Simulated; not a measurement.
The numbers below are computed, except where a source is named.
Exchange energies: the exact (Fock) value of the Kohn-Sham orbitals and density-functional approximations, in hartree. Species: Mc [Rn] 5f14 6d10 7s2 7p3; Zn [Ar] 3d10 4s2. Code: a radial shooting solver on a logarithmic mesh with Libxc functionals. Model: non-relativistic Kohn-Sham, exchange-only PBE, spin-polarised, spherical densities, point nucleus. Every spin shell is full or empty, so the densities are truly spherical. Functionals are evaluated on that one density, not self-consistently.

functional        Mc        Zn
exact       -620.386  -69.3876
LDA          -600.18   -65.496
PBE          -618.15   -69.373
revPBE       -618.53   -69.523
RPBE         -618.68   -69.580
PW86         -617.06   -69.784
OPTX         -634.44   -70.121
SOGGA        -610.52   -67.768
G96          -623.14   -69.861
EV93         -616.48   -69.792
APBE         -621.25   -70.003
TPSS         -617.06   -69.636
SCAN         -619.91   -69.748
r2SCAN       -618.59   -69.572
Tao-Mo       -615.12   -69.237
TASK         -610.40   -67.711

Time and hardware: of two timed runs behind this, the shorter took 0.16 s of wall time and the longer 0.3 s, on one thread (processor not recorded).
